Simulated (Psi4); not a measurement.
C₂H₉BS, charge +1, doublet, geometry from GFN2-xTB (a state made from the parent by changing its charge; the spin is typed, not shown lowest); HF/STO-3G (Psi4 1.11).

The Psi4 input:
```
memory 2 GB

molecule mol {
1 2
B     1.535697    0.503396    0.901710
H     2.269478   -0.312641    0.463460
H     1.510946    1.656755    0.645090
H     1.780757    0.491306    2.066936
C    -0.035454   -1.433897   -0.839591
S    -0.192965   -0.115553    0.391724
C    -1.043954    1.160184   -0.571210
H     0.501587   -1.071700   -1.712349
H    -1.028894   -1.767646   -1.127526
H     0.504885   -2.260476   -0.386603
H    -0.468213    1.409132   -1.458801
H    -1.160342    2.039684    0.055930
H    -2.024808    0.789729   -0.857462
}

set {
  basis sto-3g
  reference uhf
}

energy('scf')
print_variables()
```

It wrote (shortened):

```
   => Loading Basis Set <=

    Name: STO-3G
    Role: ORBITAL
    Keyword: BASIS

         ---------------------------------------------------------
                                   SCF
               by Justin Turney, Rob Parrish, Andy Simmonett
                          and Daniel G. A. Smith
                              UHF Reference
         ---------------------------------------------------------

  ==> Geometry <==

    Molecular point group: c1
    Full point group: C1

    Geometry (in Angstrom), charge = 1, multiplicity = 2:

       Center              X                  Y                   Z               Mass
    ------------   -----------------  -----------------  -----------------  -----------------
         B            1.539842598246     0.509381640683     0.859733280505    11.009305360000
         H            2.273623598246    -0.306655359317     0.421483280505     1.007825032230
         H            1.515091598246     1.662740640683     0.603113280505     1.007825032230
         H            1.784902598246     0.497291640683     2.024959280505     1.007825032230
         C           -0.031308401754    -1.427911359317    -0.881567719495    12.000000000000
         S           -0.188819401754    -0.109567359317     0.349747280505    31.972071174400
         C           -1.039808401754     1.166169640683    -0.613186719495    12.000000000000
         H            0.505732598246    -1.065714359317    -1.754325719495     1.007825032230
         H           -1.024748401754    -1.761660359317    -1.169502719495     1.007825032230
         H            0.509030598246    -2.254490359317    -0.428579719495     1.007825032230
         H           -0.464067401754     1.415117640683    -1.500777719495     1.007825032230
         H           -1.156196401754     2.045669640683     0.013953280505     1.007825032230
         H           -2.020662401754     0.795714640683    -0.899438719495     1.007825032230

  Running in c1 symmetry.

  Rotational constants: A =      0.20878  B =      0.18217  C =      0.11496 [cm^-1]
  Rotational constants: A =   6258.94725  B =   5461.35219  C =   3446.33920 [MHz]
  Nuclear repulsion =  173.616161775494135

  Charge       = 1
  Multiplicity = 2
  Electrons    = 41
  Nalpha       = 21
  Nbeta        = 20

  ==> Algorithm <==

  SCF Algorithm Type is DF.
  DIIS enabled.
  MOM disabled.
  Fractional occupation disabled.
  Guess Type is SAD.
  Energy threshold   = 1.00e-06
  Density threshold  = 1.00e-06
[...]
   @DF-UHF iter  14:  -497.31195136731355   -5.29895e-08   1.13883e-06 DIIS
   @DF-UHF iter  15:  -497.31195137178509   -4.47153e-09   3.56613e-07 DIIS
  Energy and wave function converged.

  ==> Post-Iterations <==

   @Spin Contamination Metric:   1.489025341E-02
   @S^2 Expected:                7.500000000E-01
   @S^2 Observed:                7.648902534E-01
   @S   Expected:                5.000000000E-01
   @S   Observed:                5.000000000E-01

    Orbital Energies [Eh]
    ---------------------

    Alpha Occupied:

[...]
    Alpha Virtual:

[...]
    Beta Occupied:

[...]
    Beta Virtual:

[...]
      33A      0.627725

    Final Occupation by Irrep:
              A
    DOCC [    20 ]
    SOCC [     1 ]
    NA   [    21 ]
    NB   [    20 ]

  @DF-UHF Final Energy:  -497.31195137178509

   => Energetics <=

    Nuclear Repulsion Energy =            173.6161617754941346
    One-Electron Energy =               -1019.3799691388240944
    Two-Electron Energy =                 348.4518559915449032
    Total Energy =                       -497.3119513717850850

  UHF NO Occupations:
  HONO-2 :   19  A 1.9984756
  HONO-1 :   20  A 1.9956123
  HONO-0 :   21  A 1.0000000
  LUNO+0 :   22  A 0.0043877
  LUNO+1 :   23  A 0.0015244
  LUNO+2 :   24  A 0.0011139
  LUNO+3 :   25  A 0.0002119

Computation Completed

Properties will be evaluated at   0.000000,   0.000000,   0.000000 [a0]

Properties computed using the SCF density matrix

 Multipole Moments:

 ------------------------------------------------------------------------------------
     Multipole            Electronic (a.u.)      Nuclear  (a.u.)        Total (a.u.)
 ------------------------------------------------------------------------------------

 L = 1.  Multiply by 2.5417464519 to convert [e a0] to [Debye]
 Dipole X            :         -0.4434771            0.3290167           -0.1144604
 Dipole Y            :         -0.4884013            0.4750656           -0.0133357
 Dipole Z            :          3.0725475           -3.3316235           -0.2590760
 Magnitude           :                                                    0.2835479

 ------------------------------------------------------------------------------------

  Variable Map:
  ----------------------------------------------------------------------------
[...]
  Array Variable Map:
  ----------------------------------------------------------------------------
[...]
[...]
```
